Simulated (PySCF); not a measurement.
A side-by-side comparison of computed properties.

First species: C5H8ClN.
Structure used (GFN2-xTB), in Å, numbered top down from 1:
```
atom  x, y, z in Å
C1    -0.790   -1.243    0.187
C2    -0.091    0.067   -0.195
C3     1.401   -0.161   -0.465
C4    -0.702    0.570   -1.412
N5    -1.177    0.950   -2.379
C6    -0.299    1.139    0.884
Cl7    0.409    0.643    2.443
H8    -0.349   -1.641    1.098
H9    -1.852   -1.076    0.353
H10   -0.675   -1.976   -0.608
H11    1.883   -0.536    0.434
H12    1.883    0.770   -0.759
H13    1.533   -0.885   -1.265
H14    0.183    2.076    0.601
H15   -1.362    1.312    1.060
```

Second species: C6H10S.
Cartesian coordinates in Å at the GFN2-xTB level; atoms count from 1:
```xyz
17
C6H10S angstrom
C      2.5462    0.7813   -0.1428
C      1.7201   -0.0911    0.4021
C      0.5617   -0.7189   -0.3067
C     -0.7580   -0.3529    0.3704
C     -2.0126   -0.9192   -0.3044
S     -2.8794    0.6920   -0.2217
C     -1.1622    1.1205    0.2480
H      3.3631    1.2159    0.4071
H      2.4444    1.0953   -1.1688
H      1.8449   -0.3898    1.4351
H      0.6689   -1.8079   -0.2869
H      0.5405   -0.3957   -1.3498
H     -0.7224   -0.6516    1.4214
H     -1.8593   -1.2142   -1.3413
H     -2.5327   -1.7078    0.2336
H     -1.1073    1.7106    1.1591
H     -0.6629    1.6455   -0.5644
```

Levels: PBE0/def2-SVPD for dipole moment, HOMO energy, LUMO energy, HOMO–LUMO gap, static isotropic polarisability and electronic spatial extent ⟨r²⟩ about the centre of nuclear charge; TDDFT PBE0/def2-SVPD for lowest singlet excitation; TDA PBE0/def2-SVPD for lowest triplet excitation (Tamm–Dancoff); GFN2-xTB for rotational constant A and rotational constant C. Geometries: GFN2-xTB. Each species is one conformer at its optimised geometry, gas phase, non-relativistic unless stated. Electronic properties by PySCF.

Dipoles, sizes and rotational constants follow the conformer. The torsions of the flexible species, by atom-mapped SMILES:
- `[CH3:1][C:2]([CH3:3])([C:4]#[N:5])[CH2:6][Cl:7]`: C1–C2–C6–Cl7 62°
- `[CH2:1]=[CH:2][CH2:3][CH:4]1[CH2:5][S:6][CH2:7]1`: C1–C2–C3–C4 -118°, C2–C3–C4–C5 178°

Task: Which has the higher S1 energy?

Result: The first: 7.22 eV against 4.63 eV, a difference of 2.59 eV.

Task: Which has the higher rotational constant A?

Result: The second: 5.812 GHz against 3.986 GHz, a difference of 1.826 GHz.

Task: Which has the higher static isotropic polarisability?

Result: The second: 89.7 au against 76.3 au, a difference of 13.4 au.

Task: Which of the two has the higher HOMO energy, and by how much?

Result: The second: -6.26 eV against -8.94 eV, a difference of 2.68 eV.

Task: Which of the two has the higher rotational constant C, and by how much?

Result: The first: 1.242 GHz against 1.005 GHz, a difference of 0.237 GHz.

Task: Which has the higher HOMO–LUMO gap?

Result: The first: 8.77 eV against 6.27 eV, a difference of 2.50 eV.

Task: Which of the two has the higher T1 energy, and by how much?

Result: The first: 6.37 eV against 4.14 eV, a difference of 2.23 eV.

Task: Which of the two has the higher ⟨r²⟩, and by how much?

Result: The second: 1170 bohr² against 1008 bohr², a difference of 162 bohr².

On the first: The principal polarisabilities are 67.5, 68.8 and 92.5 au; their mean is the isotropic value. The dipole matches unit charges of opposite sign 0.48 Å apart (1 e·Å = 4.8032 D).

On the second: The 6 singlets span 4.63 to 6.72 eV, and their oscillator strengths add up to 0.08. The vertical singlet–triplet gap S1 − T1 is 0.49 eV (TDDFT singlet less Tamm–Dancoff triplet; S1: HOMO→LUMO, weight 0.67; T1: HOMO→LUMO, weight 0.62, beside HOMO→LUMO+1, weight 0.31).

Run times: of two timed runs behind this (TDDFT PBE0/def2-SVPD; inputs of 15 to 17 atoms), the shorter took 24 s of wall time and the longer 37 s, on one thread of Arm Neoverse V1 or Intel Xeon 6975P-C. The hosts were shared with other jobs.
